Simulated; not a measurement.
Born–Oppenheimer molecular dynamics of ClFGe2H6 (10 atoms, charge 0, multiplicity 1). It starts at the highest image of a converged band. Of that band: Neighbouring images differ by up to 1.7 eV, so the band resolves the path poorly. A vibrational analysis at the climbing image gives 2 clearly imaginary modes (1095i, 87i cm⁻¹): a point of higher order. A lower path may pass nearby, or the ends, which weren't checked, may share the extra mode.

Computed with RKS PBE0-D4/def2-mTZVP.

```json
{
  "ensemble": "NVE (velocity Verlet)",
  "time step": "0.5 fs",
  "steps asked": "200",
  "starting velocities drawn for": "100 K",
  "seed": "7985"
}
```

First frame:

```xyz
10
Properties=species:S:1:pos:R:3
Ge -0.281 -0.028 -0.017
F -0.328 -0.756 1.901
H 1.175 0.386 0.186
Cl -0.923 1.486 -1.510
Ge -1.167 -2.105 -0.899
H -1.744 -2.929 0.255
H -2.230 -1.763 -1.947
H 0.013 -2.838 -1.554
H -1.364 0.945 1.088
H -1.060 0.313 1.671
```

**Question.** How far do the bonds stretch over the last three quarters of this one trajectory? (Pairs bonded in most of those frames.)

**Answer.** 
```
   bond  mean (Å)  spread (Å)  shortest  longest
 Ge1–F2     1.779       0.123      1.62     1.98
 Ge1–H3     1.535       0.010      1.52     1.55
Ge1–Cl4     2.198       0.043      2.15     2.27
Ge1–Ge5     2.402       0.028      2.37     2.47
 Ge5–H6     1.533       0.006      1.52     1.54
 Ge5–H7     1.535       0.034      1.48     1.58
 Ge5–H8     1.539       0.031      1.49     1.59
 H9–H10     0.746       0.009      0.73     0.76
```

Mean temperature of the second half: 1459 K. The conserved energy stayed within 0.046 meV per atom of its start (net change -0.023 meV per atom), so the integration is sound. The kinetic energy rose, since the run started high on the potential surface and went downhill. It ends in pieces (ClFGe2H4 + H2), so much of that is their flight and rotation, not heat. A run of 0.1 ps of so small a system gives no equilibrium averages. The orbitals stay closed-shell, which can raise the energy where a bond breaks towards radicals; this wasn't checked here.

Run time: 5.1 min on 4 threads of Intel(R) Xeon(R) 6975P-C (Granite Rapids) (shared host), peak memory 0.39 GiB.
